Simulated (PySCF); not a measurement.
Series diradicals and antiaromatic rings, computed as singlets and as triplets. All species are isolated molecules in the gas phase. One relaxed conformer stands for each flexible species; it need not be the lowest. Strings in code marks are SMILES.

The LUMO from two functionals at the same geometries (B3LYP-D3(BJ)/def2-TZVP), both in PySCF: PBE-D3(BJ)/def2-TZVP and B3LYP-D3(BJ)/def2-TZVP. B3LYP has the VWN-RPA correlation part, as in Gaussian. 

| species | B3LYP-D3(BJ)/def2-TZVP (eV) |
|---|---|
| multiplicity 1 (`C1=CC=C1` (singlet; the order of the spin states depends on the level)) | -1.80 |
| multiplicity 1 (`[CH2]S[CH2]` (lower singlet)) | -1.53 |
| multiplicity 1 (`C1=CBC=C1` (lower singlet)) | -3.08 |

Task: What does PBE-D3(BJ)/def2-TZVP give for each?

Result: 
- multiplicity 1 (`C1=CC=C1` (singlet; the order of the spin states depends on the level)): -2.61
- multiplicity 1 (`[CH2]S[CH2]` (lower singlet)): -2.12
- multiplicity 1 (`C1=CBC=C1` (lower singlet)): -3.87
Over these rows, drawn at random from the members with no instability flagged (it was tested for open shells, ions and some series alone), PBE minus B3LYP-D3(BJ): mean -0.73 eV, from -0.81 eV to -0.58 eV.
